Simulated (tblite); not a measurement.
Species: C3H7FOSi.
Z-matrix (Å and degrees, GFN2-xTB geometry), rows numbered from 1:
```
F 
C   1  1.3925
C   2  1.5238  1  109.45
C   3  1.5301  2  106.92  1   -84.67
O   4  1.4123  3  109.04  2   -38.54
Si  5  1.6305  4  115.24  3    27.15
H   2  1.0916  1  105.20  3   120.32
H   3  1.0899  2  111.76  1    37.09
H   3  1.0907  2  108.25  1   157.51
H   4  1.0947  3  110.26  2    80.72
H   4  1.0927  3  112.07  2  -157.75
H   6  1.4547  2  110.30  1   -15.03
H   6  1.4562  2  112.54  1  -147.44
```

Level: GFN2-xTB in tblite, geometry and Hessian alike; calculated harmonic values, unscaled, isolated species. Against measured fundamentals such values can be off by several per cent, at times by over 20. Modes of hydrogen on silicon can be 10 to 20 % off. One conformer, not necessarily the lowest.

Harmonic wavenumbers (cm⁻¹): 101.3, 179.3, 242.4, 360.7, 476.8, 498.3, 575.9, 596.8, 660.3, 735.7, 768.1, 813.9, 839.8, 932.9, 980.5, 1042.2, 1088.1, 1093.4, 1138.1, 1183.3, 1224.1, 1297.4, 1306.0, 1317.3, 1454.0, 1483.9, 2327.4, 2348.3, 2931.7, 2960.2, 2963.3, 2994.8, 3003.0.

A = 3944, B = 3043, C = 2092 MHz; mass 106.025 u (most abundant isotopes); point group C1, symmetry number 1.

Zero-point energy?

Half the sum of the wavenumbers: 20960 cm⁻¹ = 250.73 kJ/mol.

Give the ideal-gas entropy at 200 K and 1 bar in the rigid-rotor, harmonic-oscillator model (classical rotation).

Translation 158.72, rotation 107.78, vibration 30.06: S = 296.6 J/(mol K).

And Cp and H(200 K) − H(0)?

Cp = 78.33 J/(mol K), of which vibrations give 45.07 (their classical limit is 33 R = 274.4); H(200 K) − H(0) = 10.39 kJ/mol without the zero-point energy, 3.73 from vibrations.

Which modes carry the vibrational entropy at 200 K?

101.3 cm⁻¹: 11.13; 179.3 cm⁻¹: 6.75; 242.4 cm⁻¹: 4.67; 360.7 cm⁻¹: 2.39; 476.8 cm⁻¹: 1.23; 498.3 cm⁻¹: 1.08 J/(mol K); the other 27 give 2.81 together.

How do the functions run with temperature in this model?

```csv
T (K),S (J/(mol K)),Cp (J/(mol K)),H − H(0) (kJ/mol),G − H(0) (kJ/mol),ln q(vib)
100,253.4,50.8,4.00,-21.34,0.38
300,334.5,111.0,19.84,-80.49,2.60
500,405.1,166.7,47.96,-154.57,5.46
800,495.5,217.1,106.29,-290.12,10.02
1000,546.3,238.1,151.93,-394.42,12.95
```

q(vib) and H(0) count from the zero-point level.

What must be added to the electronic energy to get the Gibbs energy at 200 K and 1 bar?

ZPE + [H(200 K) − H(0)] − T·S = 250.73 + 10.39 − 59.31 = 201.81 kJ/mol.

Hindered rotation and anharmonicity are outside this model. Other conformers, if any are populated, would add a mixing term that is left out. The structure is chiral; the term R ln 2 for an equal mix with its mirror image is left out.

The GFN2-xTB harmonic vibrations run behind this (13 atoms in its input) took 0.31 s of wall time on one thread of Arm Neoverse V1. The host was shared with other jobs, which can slow a run.
